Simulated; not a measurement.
Spin polarisation of the 6d5 shell in Hs2+. Start: [Rn] 5f14 6d(up 2.5, down 2.5) 7s(up 0.5, down 0.5); electrons of 6d are moved from spin down to spin up, other shells keep equal spins. Method: non-relativistic Kohn-Sham, PBEsol, spin-polarised, spherical densities, point nucleus; computed with a radial shooting solver on a logarithmic mesh with Libxc functionals.

| moment (Bohr magnetons) | E - E(0) (eV) | e(6d up) (eV) | e(6d down) (eV) | 7s down minus up (eV) | 6p down minus up (eV) | 5f down minus up (eV) |
|---|---|---|---|---|---|---|
| 0 | 0.000 | -25.587 | -25.587 | 0.000 | 0.000 | 0.000 |
| 1 | -0.152 | -25.877 | -25.269 | 0.317 | 0.538 | 0.110 |
| 2 | -0.609 | -26.142 | -24.920 | 0.639 | 1.080 | 0.220 |
| 3 | -1.376 | -26.383 | -24.537 | 0.966 | 1.628 | 0.331 |
| 4 | -2.457 | -26.601 | -24.118 | 1.302 | 2.185 | 0.442 |
| 5 | -3.861 | -26.795 | -23.661 | 1.643 | 2.754 | 0.554 |

At moment 5 the spin-polarisation energy is -3.861 eV and the 6d exchange splitting 3.134 eV, that is 0.627 eV per Bohr magneton; E = -I m^2/4 would give I = 0.618 eV.

Cost: 6 timed runs behind this took 0.37 to 0.4 s of wall time each (median 0.4 s), on one thread (processor not recorded).
